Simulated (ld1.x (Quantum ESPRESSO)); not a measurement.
## Scattering properties, ultrasoft potential for Se (Z = 34)

- Element: Se
- Generator: ld1.x (Quantum ESPRESSO) 7.5
- Type: ultrasoft
- Functional: PBE
- Relativity: scalar-relativistic
- Frozen core: [Ar]
- Valence charge: 16
- Reference configuration: 3d10 4s2 4p4
- Partial waves: 4s (bound): rcut 1.45, rcutus 1.65 bohr; 4s channel at -0.8 Ry: rcut 1.45, rcutus 1.65 bohr; 4p (bound): rcut 1.45, rcutus 1.60 bohr; 4p channel at 0.65 Ry: rcut 1.45, rcutus 1.60 bohr; 3d (bound): rcut 0.65, rcutus 0.80 bohr; 3d channel at -0.1 Ry: rcut 0.65, rcutus 0.80 bohr
- Local potential: all-electron potential smoothed inside 1.40 bohr (lloc = -1)
- Core correction: none
- Augmentation charge: PSQ, inside the norm-conserving radii

The phase is arctan(r·u′/u) with u = r·R(r), unwrapped; energies in Ry, scanned from -6 to 5 Ry. A pole is an energy at which the radial function vanishes at the test radius. The pseudo phase is shifted by a multiple of π to meet the all-electron one at the reference energy, and phase errors are pseudo minus all-electron; the curves can meet again beyond the range given. Levels narrower than the energy grid can be missing from the lists of poles.

Question: For each channel, where are the poles, and over which energies does the pseudopotential scatter like the atom?

Answer:

| channel | radius (bohr) | reference energy (Ry) | poles, all-electron | poles, pseudo | unbroken range about the reference energy with phases within 0.05 rad | phase error 1 Ry above the reference energy (rad) |
| --- | --- | --- | --- | --- | --- | --- |
| s | 1.81 | -1.27 | 2.15 | 2.13 | the whole range | -0.000 |
| p | 1.81 | -0.48 | 3.96 | 3.92 | the whole range | +0.000 |
| d | 1.81 | -3.90 | -3.81 | -3.81 | the whole range | +0.000 |

Phases in the d channel:

```json
{"E (Ry)": "-6.00", "all-electron": "1.334", "pseudo": "1.334"}
{"E (Ry)": "-5.74", "all-electron": "1.326", "pseudo": "1.326"}
{"E (Ry)": "-5.48", "all-electron": "1.317", "pseudo": "1.318"}
{"E (Ry)": "-5.22", "all-electron": "1.307", "pseudo": "1.307"}
{"E (Ry)": "-4.96", "all-electron": "1.292", "pseudo": "1.292"}
{"E (Ry)": "-4.70", "all-electron": "1.271", "pseudo": "1.271"}
{"E (Ry)": "-4.44", "all-electron": "1.231", "pseudo": "1.231"}
{"E (Ry)": "-4.18", "all-electron": "1.107", "pseudo": "1.107"}
{"E (Ry)": "-3.92", "all-electron": "-1.183", "pseudo": "-1.183"}
{"E (Ry)": "-3.66", "all-electron": "-1.702", "pseudo": "-1.702"}
{"E (Ry)": "-3.40", "all-electron": "-1.771", "pseudo": "-1.771"}
{"E (Ry)": "-3.14", "all-electron": "-1.803", "pseudo": "-1.803"}
{"E (Ry)": "-2.88", "all-electron": "-1.825", "pseudo": "-1.825"}
{"E (Ry)": "-2.62", "all-electron": "-1.843", "pseudo": "-1.843"}
{"E (Ry)": "-2.36", "all-electron": "-1.860", "pseudo": "-1.860"}
{"E (Ry)": "-2.10", "all-electron": "-1.877", "pseudo": "-1.877"}
{"E (Ry)": "-1.84", "all-electron": "-1.894", "pseudo": "-1.894"}
{"E (Ry)": "-1.58", "all-electron": "-1.913", "pseudo": "-1.913"}
{"E (Ry)": "-1.32", "all-electron": "-1.934", "pseudo": "-1.934"}
{"E (Ry)": "-1.06", "all-electron": "-1.957", "pseudo": "-1.957"}
{"E (Ry)": "-0.80", "all-electron": "-1.983", "pseudo": "-1.983"}
{"E (Ry)": "-0.54", "all-electron": "-2.013", "pseudo": "-2.013"}
{"E (Ry)": "-0.28", "all-electron": "-2.049", "pseudo": "-2.049"}
{"E (Ry)": "-0.02", "all-electron": "-2.092", "pseudo": "-2.092"}
{"E (Ry)": "0.24", "all-electron": "-2.145", "pseudo": "-2.145"}
{"E (Ry)": "0.50", "all-electron": "-2.211", "pseudo": "-2.211"}
{"E (Ry)": "0.76", "all-electron": "-2.295", "pseudo": "-2.295"}
{"E (Ry)": "1.02", "all-electron": "-2.405", "pseudo": "-2.405"}
{"E (Ry)": "1.28", "all-electron": "-2.550", "pseudo": "-2.550"}
{"E (Ry)": "1.54", "all-electron": "-2.743", "pseudo": "-2.742"}
{"E (Ry)": "1.80", "all-electron": "-2.988", "pseudo": "-2.987"}
{"E (Ry)": "2.06", "all-electron": "-3.272", "pseudo": "-3.271"}
{"E (Ry)": "2.32", "all-electron": "-3.557", "pseudo": "-3.555"}
{"E (Ry)": "2.58", "all-electron": "-3.802", "pseudo": "-3.801"}
{"E (Ry)": "2.84", "all-electron": "-3.994", "pseudo": "-3.993"}
{"E (Ry)": "3.10", "all-electron": "-4.140", "pseudo": "-4.138"}
{"E (Ry)": "3.36", "all-electron": "-4.250", "pseudo": "-4.248"}
{"E (Ry)": "3.62", "all-electron": "-4.334", "pseudo": "-4.332"}
{"E (Ry)": "3.88", "all-electron": "-4.400", "pseudo": "-4.399"}
{"E (Ry)": "4.14", "all-electron": "-4.453", "pseudo": "-4.452"}
{"E (Ry)": "4.40", "all-electron": "-4.497", "pseudo": "-4.495"}
{"E (Ry)": "4.66", "all-electron": "-4.533", "pseudo": "-4.532"}
{"E (Ry)": "4.92", "all-electron": "-4.564", "pseudo": "-4.563"}
```

The run behind this took 3 s of wall time on one thread (processor not recorded).
